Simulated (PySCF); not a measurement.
## Fine-structure interval of Cm⁶¹⁺ by level of theory

Cm⁶¹⁺ [Ar] 3d10 4s2 4p5 [4p1/2^2 4p3/2^3, M_J = 3/2] → Cm⁶¹⁺ [Ar] 3d10 4s2 4p5 [4p1/2^1 4p3/2^4, M_J = 1/2], as a difference of total energies. Computed with PySCF 2.14 in an uncontracted even-tempered set (16 s from 11 bohr⁻², ratio 2.8; 14 p from 14 bohr⁻², ratio 2.8; 8 d from 25 bohr⁻², ratio 2.8; 4 f from 62 bohr⁻², ratio 3), with the two-component X2C-1e Hamiltonian. Correlated levels: [Ne] frozen; the 72 highest virtual spinors dropped. "Screened" scales the spin-orbit matrix elements by Boettger's factors to mimic the two-electron term; Breit and QED terms are absent.

```
                    method  fine-structure interval (cm⁻¹)
 GHF (screened spin-orbit)                         3088600
GMP2 (screened spin-orbit)                         3086800
     GHF (bare spin-orbit)                         3169600
```
